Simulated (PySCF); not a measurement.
Series: para-carborane with X on both carbons. Gas-phase values, no solvent. Each species was relaxed from one start; no search for lower structures was made at this level.

The LUMO from two functionals at the same geometries (PBE0-D3(BJ)/def2-SVP), both in PySCF: PBE-D3(BJ)/def2-SVP and CAM-B3LYP-D3(BJ)/def2-SVP. 

```json
[
 {"species": "X = H (1,12-H2-para-carborane)", "PBE-D3(BJ)/def2-SVP (eV)": "-0.97", "CAM-B3LYP-D3(BJ)/def2-SVP (eV)": "1.05"},
 {"species": "X = (SH) (1,12-(SH)2-para-carborane)", "PBE-D3(BJ)/def2-SVP (eV)": "-1.49", "CAM-B3LYP-D3(BJ)/def2-SVP (eV)": "0.56"},
 {"species": "X = (NH2) (1,12-(NH2)2-para-carborane)", "PBE-D3(BJ)/def2-SVP (eV)": "-0.77", "CAM-B3LYP-D3(BJ)/def2-SVP (eV)": "1.17"},
 {"species": "X = (ethynyl)", "PBE-D3(BJ)/def2-SVP (eV)": "-1.84", "CAM-B3LYP-D3(BJ)/def2-SVP (eV)": "0.14"},
 {"species": "X = (CN) (1,12-(CN)2-para-carborane)", "PBE-D3(BJ)/def2-SVP (eV)": "-2.65", "CAM-B3LYP-D3(BJ)/def2-SVP (eV)": "-0.66"}
]
```

Over these rows, drawn at random from the members with no instability flagged (it was tested for open shells, ions and some series alone), PBE minus CAM-B3LYP-D3(BJ): mean -1.99 eV, from -2.05 eV to -1.94 eV.
